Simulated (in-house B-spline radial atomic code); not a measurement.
Ionisation energies along the 67-electron series, configuration 1s2 2s2 2p6 3s2 3p6 3d10 4s2 4p6 4d10 4f14 5s2 5p1/2(2) 5p3/2(3), as differences of self-consistent energies. Dirac energy differences include first-order Breit, QED and recoil terms. NIST's values go from ground level to ground level; the uncertainty of those that are theory runs from under 0.1 % in few-electron ions to several per cent in heavy many-electron ones. Computed with a radial B-spline atomic code at the basis-set limit: Dirac-Hartree-Fock, jj configuration that fills j = l - 1/2 first, finite nuclei.

For ions that NIST doesn't list, the configuration is carried over from the isoelectronic series.

A number in brackets counts the electrons of a j subshell.

```json
{"ion": "Bk30+", "configuration after": "[Kr] 4d10 4f14 5s2 5p1/2(2) 5p3/2(2)", "ionisation energy (eV)": "988.6", "IE/(q+1)² (eV)": "1.0287", "-ε less Coulomb ΔSCF (eV)": "0.54773", "Breit and QED recoil part (eV)": "-1.0118", "tabulated value (eV)": "1000", "tabulated kind": "tabulated theory", "computed minus tabulated (eV)": "-11.4"}
{"ion": "Cf31+", "configuration after": "[Kr] 4d10 4f14 5s2 5p1/2(2) 5p3/2(2)", "ionisation energy (eV)": "1040.0", "IE/(q+1)² (eV)": "1.0156", "-ε less Coulomb ΔSCF (eV)": "0.5489", "Breit and QED recoil part (eV)": "-1.0769", "tabulated value (eV)": "1050", "tabulated kind": "tabulated theory", "computed minus tabulated (eV)": "-10.0"}
{"ion": "Es32+", "configuration after": "[Kr] 4d10 4f14 5s2 5p1/2(2) 5p3/2(2)", "ionisation energy (eV)": "1092.6", "IE/(q+1)² (eV)": "1.0033", "-ε less Coulomb ΔSCF (eV)": "0.55019", "Breit and QED recoil part (eV)": "-1.1445", "tabulated value (eV)": "1100", "tabulated kind": "tabulated theory", "computed minus tabulated (eV)": "-7.4"}
{"ion": "Fm33+", "configuration after": "[Kr] 4d10 4f14 5s2 5p1/2(2) 5p3/2(2)", "ionisation energy (eV)": "1146.4", "IE/(q+1)² (eV)": "0.99168", "-ε less Coulomb ΔSCF (eV)": "0.55157", "Breit and QED recoil part (eV)": "-1.2148", "tabulated value (eV)": "1150", "tabulated kind": "tabulated theory", "computed minus tabulated (eV)": "-3.6"}
{"ion": "Md34+", "configuration after": "[Kr] 4d10 4f14 5s2 5p1/2(2) 5p3/2(2)", "ionisation energy (eV)": "1201.4", "IE/(q+1)² (eV)": "0.98073", "-ε less Coulomb ΔSCF (eV)": "0.55304", "Breit and QED recoil part (eV)": "-1.2876", "tabulated value (eV)": "1210", "tabulated kind": "tabulated theory", "computed minus tabulated (eV)": "-8.6"}
{"ion": "No35+", "configuration after": "[Kr] 4d10 4f14 5s2 5p1/2(2) 5p3/2(2)", "ionisation energy (eV)": "1257.6", "IE/(q+1)² (eV)": "0.97036", "-ε less Coulomb ΔSCF (eV)": "0.55459", "Breit and QED recoil part (eV)": "-1.3632", "tabulated value (eV)": "1260", "tabulated kind": "tabulated theory", "computed minus tabulated (eV)": "-2.4"}
{"ion": "Lr36+", "configuration after": "[Kr] 4d10 4f14 5s2 5p1/2(2) 5p3/2(2)", "ionisation energy (eV)": "1315.0", "IE/(q+1)² (eV)": "0.96055", "-ε less Coulomb ΔSCF (eV)": "0.55622", "Breit and QED recoil part (eV)": "-1.4416", "tabulated value (eV)": "1320", "tabulated kind": "tabulated theory", "computed minus tabulated (eV)": "-5.0"}
{"ion": "Rf37+", "configuration after": "[Kr] 4d10 4f14 5s2 5p1/2(2) 5p3/2(2)", "ionisation energy (eV)": "1373.6", "IE/(q+1)² (eV)": "0.95125", "-ε less Coulomb ΔSCF (eV)": "0.55792", "Breit and QED recoil part (eV)": "-1.5227", "tabulated value (eV)": "-", "tabulated kind": "-", "computed minus tabulated (eV)": "-"}
```

Time and hardware: 16 timed runs behind this needed 0.65 to 1.6 s of wall time each (median 1 s), on one thread (processor not recorded).
